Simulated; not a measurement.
Problem. Ds-, 111 electrons, occupied as [Rn] 5f14 6d9 7s2. Calculated with a radial shooting solver on a logarithmic mesh with Libxc functionals: scalar-relativistic Kohn-Sham, PBE, spin-polarised, spherical densities, finite nucleus; open shells are filled with parallel spins first (spin-orbit coupling, left out, can overturn this in heavy ions); Fermi nuclear charge, rms radius 6.05 fm (estimated from 0.836 A^(1/3) + 0.57 fm); hard spherical wall at 7 bohr. Some entries of the table are withheld. Estimate them.

| orbital | occ. | eigenvalue (Ry) | <1/r> (bohr^-1) |
|---|---|---|---|
| 1s down | 1 | -13443.66 | 178.5 |
| 1s up | 1 | -13443.66 | 178.5 |
| 2s up | 1 | -2711.368 | 42.17 |
| 2s down | 1 | -2711.366 | 42.17 |
| 2p up | 3 | -2063.847 | 30.60 |
| 2p down | 3 | -2063.845 | 30.60 |
| 3s up | 1 | -722.0620 | 15.10 |
| 3s down | 1 | -722.0612 | 15.10 |
| 3p up | 3 | -548.8137 | 11.96 |
| 3p down | 3 | -548.8129 | 11.96 |
| 3d up | 5 | -439.3604 | 10.80 |
| 3d down | 5 | -439.3589 | 10.80 |
| 4s up | 1 | -203.1678 | 6.607 |
| 4s down | 1 | -203.1661 | 6.607 |
| 4p up | 3 | -147.0619 | 5.424 |
| 4p down | 3 | -147.0604 | 5.424 |
| 4d up | 5 | -105.3900 | 4.858 |
| 4d down | 5 | -105.3882 | 4.858 |
| 4f up | 7 | -66.10441 | 4.503 |
| 4f down | 7 | -66.10263 | 4.503 |
| 5s up | 1 | -50.82765 | 3.119 |
| 5s down | 1 | -50.82342 | 3.119 |
| 5p up | 3 | -32.27965 | 2.567 |
| 5p down | 3 | -32.27600 | 2.567 |
| 5d up | 5 | -17.26415 | 2.186 |
| 5d down | 5 | -17.26066 | 2.186 |
| 6s up | 1 | -8.09031 | 1.396 |
| 6s down | 1 | -8.07448 | 1.398 |
| 5f up | 7 | -3.50541 | 1.729 |
| 5f down | 7 | -3.49820 | 1.731 |
| 6p up | 3 | -3.28892 | 1.066 |
| 6p down | 3 | -3.25869 | 1.068 |
| 7s up | 1 | -0.04844 | 0.4625 |
| 7s down | 1 | -0.02278 | 0.4574 |
| 6d up | 5 | (1) | 0.6590 |
| 6d down | 4 | (2) | 0.6545 |
| 7p up | 0 | (3) | 0.3054 |
| 7p down | 0 | (4) | 0.3027 |
| 7d up | 0 | 0.91781 | 0.2939 |
| 7d down | 0 | 0.92628 | 0.2968 |
| 6f up | 0 | 1.10701 | 0.2347 |
| 6f down | 0 | 1.11331 | 0.2337 |

Solution. 
(1) 6d up eigenvalue (Ry): 0.14711
(2) 6d down eigenvalue (Ry): 0.18271
(3) 7p up eigenvalue (Ry): 0.46928
(4) 7p down eigenvalue (Ry): 0.48031

Time and hardware: the calculation behind this needed 0.37 s on one thread (processor not recorded).
